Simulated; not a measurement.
Gas-phase electronic energies from the program, PBE0-D4/def2-TZVP geometries. CCSD(T)/CBS is the MP2 limit (def2-TZVPP, def2-QZVPP) plus CCSD(T) − MP2 in def2-TZVPP, frozen cores. This one scheme is used for every species. One conformer a species, not always the lowest. Close contacts that the SMILES don't draw, and that count in the energies: S···Al 2.51 Å in `CC[SiH]([AlH2])S`.

Reaction (substitution at a C–Si bond): `CC[SiH]([AlH2])S` + `O=CO` → `CCOC=O` + `[AlH2][SiH2]S`

| species | CCSD(T)/CBS(def2) energy (Eh) |
| --- | --- |
| `CC[SiH]([AlH2])S` | -1010.41263 |
| `O=CO` | -189.60296 |
| `CCOC=O` | -268.11331 |
| `[AlH2][SiH2]S` | -931.87373 |

Problem. Work out ΔE.

Solution. ΔE = (-268.11331) + (-931.87373) − (-1010.41263) − (-189.60296) = 0.02855 Eh = +75.0 kJ/mol.

Largest T1 diagnostic among the species: 0.016.

The D4 term adds +7.9 kJ/mol with B3LYP and +4.4 kJ/mol with PBE0; it sums over pairs of atoms, weighted by their polarisabilities, and B3LYP, whose exchange is more repulsive, gets the larger term. In def2-TZVPP, CCSD(T) changes the Hartree–Fock value by +35.8 kJ/mol (the triples alone add +5.3 kJ/mol) and MP2 changes it by +45.5 kJ/mol.

B3LYP here is the variant with VWN-RPA as its local correlation; programs differ in this.

Wall-clock times of runs on species here (5 to 14 atoms): PBE0-D4/def2-TZVPP single point (4 runs), 1.6 to 6.5 s each on 2 to 4 threads; CCSD(T)/def2-QZVPP single point, 8 min on 2 threads. They ran on various AMD EPYC and Arm Neoverse processors. The hosts were shared with other jobs. The program was a development build.
